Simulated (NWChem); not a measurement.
# InH4SCl; SMILES of its parts S.[Cl][InH2]

```xyz
7

In     0.6730     0.4253    -0.0063
H      1.3474     0.5013    -1.5816
H      1.3289     0.4428     1.5817
Cl    -1.6603     1.0605    -0.0052
S     -0.3420    -2.2467    -0.0460
H     -0.4603    -2.3286     1.2978
H     -1.4947    -1.5361    -0.1657
```
Atoms are numbered in this order, from 1.

Results from NWChem. Geometry: optimised at PBE0/def2-SVP. def2 effective core potentials on In; no spin-orbit coupling.

For level LRC-wPBEh/def2-SVP:

| Quantity | Value |
|---|---|
| highest occupied level (eV) | -9.55 |
| orbital gap (eV) | 10.45 |

Task: How do the values read with level OLYP/def2-SVP instead?

Result: The highest occupied level (eV) is -6.18 and the orbital gap (eV) is 4.96.
